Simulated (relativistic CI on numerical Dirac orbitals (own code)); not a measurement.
**Energy levels of Es70+**

Calculated at this level of theory: Dirac-Coulomb-Breit CI, KLI orbitals optimised for each configuration, model QED (radiative potential, 1s self-energy scaled to tabulated hydrogen-like ionisation energies), unscaled Slater integrals (own radial code, finite nucleus).

CI space (outside the closed core [Ar]): 3d10.4s, 3d10.4p, 3d10.4d, 3d10.4f, 3d10.5s, 3d10.5p, 3d10.5d, 3d10.5f, 3d10.5g, 3d9.4p2, 3d9.4s2, 3d8.4s.4p2, 3d10.6s, 3d9.4p.4d, 3d10.6p, 3d10.6d, 3d9.4s.4p, 3d9.4p.4f, 3d10.6f, 3d8.4s.4d2, 3d9.4d2, 3d8.4s.4f2, 3d9.4d.4f, 3d10.7s, 3d9.4s.4d, 3d9.4f2, 3d9.4s.4f, 3d10.8s, 3d8.4s2.4p, 3d9.4s.5s, 3d8.4s2.4d, 3d9.4s.5p, 3d8.4s2.4f, 3d8.4s.4p.4d, 3d9.4s.5d, 3d9.4s.5f. Levels of other configurations are missing.

The lowest level is 3d10.4s 2S_1/2, with 100 % of that term; Hund's rules for 3d10.4s give 2S with J = 1/2, in agreement.

| No. | Configuration | Term | J | E (10³ cm⁻¹) | % | Next component (%) |
| --- | --- | --- | --- | --- | --- | --- |
| 1 | 3d10.4s | 2S | 1/2 | 0.0 | 100 |  |
| 2 | 3d10.4p | 2P° | 1/2 | 1372.3 | 100 |  |
| 3 | 3d10.4p | 2P° | 3/2 | 5267.0 | 100 |  |
| 4 | 3d10.4d | 2D | 3/2 | 7180.2 | 100 |  |
| 5 | 3d10.4d | 2D | 5/2 | 7952.6 | 100 |  |
| 6 | 3d10.4f | 2F° | 5/2 | 9935.1 | 100 |  |
| 7 | 3d10.4f | 2F° | 7/2 | 10173.7 | 100 |  |
| 8 | 3d10.5s | 2S | 1/2 | 18265.7 | 100 |  |
| 9 | 3d10.5p | 2P° | 1/2 | 18930.9 | 100 |  |
| 10 | 3d10.5p | 2P° | 3/2 | 20788.9 | 100 |  |
| 11 | 3d10.5d | 2D | 3/2 | 21715.2 | 100 |  |
| 12 | 3d10.5d | 2D | 5/2 | 22095.9 | 100 |  |
| 13 | 3d10.5f | 2F° | 5/2 | 22986.4 | 100 |  |
| 14 | 3d10.5f | 2F° | 7/2 | 23118.6 | 100 |  |
| 15 | 3d10.5g | 2G | 7/2 | 23609.3 | 100 |  |
| 16 | 3d10.5g | 2G | 9/2 | 23669.2 | 100 |  |
| 17 | 3d9.4s2 | 2D | 5/2 | 25269.4 | 100 |  |
| 18 | 3d9.4s.4p | 4D° | 5/2 | 26454.4 | 29 | 28 4P° |
| 19 | 3d9.4s.4p | 2F° | 7/2 | 26552.0 | 42 | 35 4F° |
| 20 | 3d9.4s.4p | 2F° | 5/2 | 26560.4 | 38 | 27 2D° |
| 21 | 3d9.4s.4p | 2P° | 3/2 | 26572.1 | 38 | 31 2D° |
| 22 | 3d9.4s2 | 2D | 3/2 | 27415.1 | 100 |  |
| 23 | 3d10.6s | 2S | 1/2 | 27442.1 | 100 |  |
| 24 | 3d10.6p | 2P° | 1/2 | 27813.5 | 100 |  |
| 25 | 3d9.4p2(1S) | 2D | 5/2 | 27978.9 | 37 | 18 4D |
| 26 | 3d9.4s.4p | 4F° | 3/2 | 28603.2 | 64 | 17 2D° |
| 27 | 3d9.4s.4p | 2F° | 5/2 | 28699.7 | 40 | 35 4F° |
| 28 | 3d9.4s.4p | 2P° | 3/2 | 28725.4 | 29 | 26 2D° |
| 29 | 3d9.4s.4p | 4D° | 1/2 | 28737.0 | 52 | 41 2P° |
| 30 | 3d10.6p | 2P° | 3/2 | 28844.2 | 100 |  |
| 31 | 3d10.6d | 2D | 3/2 | 29361.4 | 100 |  |
| 32 | 3d10.6d | 2D | 5/2 | 29577.3 | 100 |  |
| 33 | 3d10.6f | 2F° | 5/2 | 30062.7 | 100 |  |
| 34 | 3d9.4p2(1S) | 2D | 3/2 | 30139.6 | 42 | 32 4F |
| 35 | 3d10.6f | 2F° | 7/2 | 30141.1 | 100 |  |
| 36 | 3d9.4s.4p | 4F° | 9/2 | 30354.7 | 100 |  |
| 37 | 3d9.4s.4p | 2D° | 5/2 | 30406.7 | 42 | 32 4P° |
| 38 | 3d9.4s.4p | 2D° | 3/2 | 30410.4 | 35 | 34 2P° |
| 39 | 3d9.4s.4p | 4D° | 7/2 | 30416.9 | 57 | 31 2F° |
| 40 | 3d9.4s.4p | 2P° | 1/2 | 30423.3 | 81 | 11 4P° |
| 41 | 3d9.4s.4p | 2F° | 7/2 | 30587.8 | 73 | 14 4F° |
| 42 | 3d9.4s.4p | 2P° | 3/2 | 30600.7 | 67 | 20 2D° |
| 43 | 3d9.4s.4p | 2D° | 5/2 | 30624.6 | 65 | 20 2F° |
| 44 | 3d9.4p2(3P) | 4D | 7/2 | 31796.2 | 49 | 35 4F |
| 45 | 3d9.4p2(1D) | 2G | 9/2 | 31813.6 | 63 | 32 4F |
| 46 | 3d9.4p2(3P) | 2P | 3/2 | 31827.2 | 45 | 20 4P |
| 47 | 3d9.4p2(3P) | 2F | 5/2 | 31835.2 | 41 | 32 2D |
| 48 | 3d9.4p2(1D) | 2P | 1/2 | 31846.1 | 48 | 39 2S |
| 49 | 3d9.4p2(3P) | 2D | 3/2 | 31849.0 | 55 | 27 2P |
| 50 | 3d9.4p2(3P) | 4P | 5/2 | 31861.6 | 46 | 31 2D |
| 51 | 3d9.4p2(1D) | 2F | 7/2 | 31873.4 | 68 | 18 4F |
| 52 | 3d9.4s.4d | 4P | 3/2 | 32300.7 | 45 | 32 4S |
| 53 | 3d9.4s.4d | 2G | 7/2 | 32344.6 | 49 | 33 4G |
| 54 | 3d9.4s.4d | 4D | 5/2 | 32364.3 | 40 | 25 4F |
| 55 | 3d9.4s.4d | 2G | 9/2 | 32391.1 | 43 | 43 4G |
| 56 | 3d9.4s.4d | 2P | 1/2 | 32391.7 | 33 | 28 2S |
| 57 | 3d9.4s.4d | 2D | 3/2 | 32428.1 | 39 | 23 2P |
| 58 | 3d9.4s.4d | 4F | 7/2 | 32438.8 | 31 | 28 2F |
| 59 | 3d9.4s.4d | 2F | 5/2 | 32446.8 | 44 | 21 2D |
| 60 | 3d9.4s.4p | 4P° | 1/2 | 32490.6 | 82 | 13 4D° |
| 61 | 3d9.4s.4p | 4D° | 3/2 | 32533.2 | 42 | 39 4P° |
| 62 | 3d9.4s.4p | 2F° | 7/2 | 32534.7 | 54 | 39 4F° |
| 63 | 3d9.4s.4p | 4D° | 5/2 | 32557.5 | 40 | 24 4F° |
| 64 | 3d10.7s | 2S | 1/2 | 32705.6 | 100 |  |
| 65 | 3d9.4s.4p | 2P° | 1/2 | 32724.6 | 73 | 26 4D° |
| 66 | 3d9.4s.4p | 2F° | 5/2 | 32739.9 | 68 | 16 2D° |
| 67 | 3d9.4s.4p | 2D° | 3/2 | 32764.1 | 64 | 14 2P° |
| 68 | 3d9.4s.4d | 4G | 11/2 | 33079.1 | 100 |  |
| 69 | 3d9.4s.4d | 2P | 3/2 | 33101.8 | 54 | 23 4S |
| 70 | 3d9.4s.4d | 2P | 1/2 | 33134.9 | 54 | 30 2S |

Energies count from the lowest computed level; ° marks odd parity. Percentages are summed over parent terms; the parents shown are those of the largest component, closed shells are left out there.

The mean weight of the leading LS term, summed over parents, in these 70 levels is 70 %, and that of the leading jj configuration (from the same eigenvectors) 99 %, so jj coupling describes them better and the LS labels are nominal.

At this charge energies of transitions that change n are usually good to better than 1 %, and those within a shell (Δn = 0) to a few per cent.

LS names give the leading component of a level, which can be under half, so a name can repeat, a term be missing and a line seem to break the LS rules.

The calculation behind this took 4.9 s of wall time on one thread (processor not recorded).
